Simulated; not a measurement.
Reactions of CH$_{8}$ClNSi$_{2}$, SMILES `C[Si](N)([SiH3])Cl`.

Computed with an electronic-structure code on PBE0-D4/def2-TZVP structures; ΔE is electronic, products minus reactants. CCSD(T)/CBS adds triple-zeta CCSD(T) − MP2 to the extrapolated MP2 energy (def2 sets, frozen cores). This one scheme is used for every species. One conformer a species, not always the lowest.

Problem. Order these by ΔE at CCSD(T)/CBS, lowest first. (Estimate.)
A. `C[Si](N)([SiH3])Cl` + H–F → `C[Si](N)(F)Cl` + SiH₄
B. `C[Si](N)([SiH3])Cl` + `[CH2]1[NH][AlH]1` → `[SiH3][N]1[CH2][AlH]1` + `C[SiH](N)Cl`
C. `C[Si](N)([SiH3])Cl` + H₂O → `N[Si](O)([SiH3])Cl` + CH₄
D. `C[Si](N)([SiH3])Cl` + CH₃OH → `CO[Si](N)([SiH3])Cl` + CH₄

Solution. A (-156.4 kJ/mol), D (-110.6 kJ/mol), C (-99.2 kJ/mol), B (-74.4 kJ/mol).

Largest T1 diagnostic: 0.015, for `[CH2]1[NH][AlH]1`.

Wall-clock times of runs on species here: PBE0-D4/def2-TZVP vibrational analysis (11 runs), 0.8 s to 3.4 min each. They ran on 2 to 4 threads of various AMD EPYC, Arm Neoverse and Intel Xeon processors (where recorded), plus one NVIDIA H100 GPU for one of the runs. Some shared hosts and GPUs; development build.
